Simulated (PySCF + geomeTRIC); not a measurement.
Species: H8Si5, SMILES `[SiH2]=[Si]1[SiH2][SiH2][SiH2]1` (charge 0, multiplicity 1).

Problem. Give a relaxed geometry from r2SCAN-D4/def2-TZVP run with PySCF + geomeTRIC.

Solution. the end point of this relaxation (outside a Z-matrix the atoms follow the SMILES, hydrogens last).
Bonded distances (Å): Si1–Si2 2.171, Si1–H6 1.485, Si1–H7 1.485, Si2–Si3 2.346, Si2–Si5 2.346, Si3–Si4 2.353, Si3–H8 1.487, Si3–H9 1.490, Si4–Si5 2.353, Si4–H10 1.492, Si4–H11 1.489, Si5–H12 1.490, Si5–H13 1.487. Bond angles (°): Si2–Si1–H6 122.6, Si2–Si1–H7 122.6, H6–Si1–H7 110.9, Si1–Si2–Si3 112.5, Si1–Si2–Si5 112.5, Si3–Si2–Si5 90.8, Si2–Si3–Si4 85.7, Si2–Si3–H8 118.5, Si2–Si3–H9 111.6, Si4–Si3–H8 118.7, Si4–Si3–H9 112.3, H8–Si3–H9 108.6, Si3–Si4–Si5 90.4, Si3–Si4–H10 119.5, Si3–Si4–H11 108.0, Si5–Si4–H10 119.5, Si5–Si4–H11 108.0, H10–Si4–H11 109.7, Si2–Si5–Si4 85.7, Si2–Si5–H12 111.6, Si2–Si5–H13 118.6, Si4–Si5–H12 112.2, Si4–Si5–H13 118.8, H12–Si5–H13 108.6.
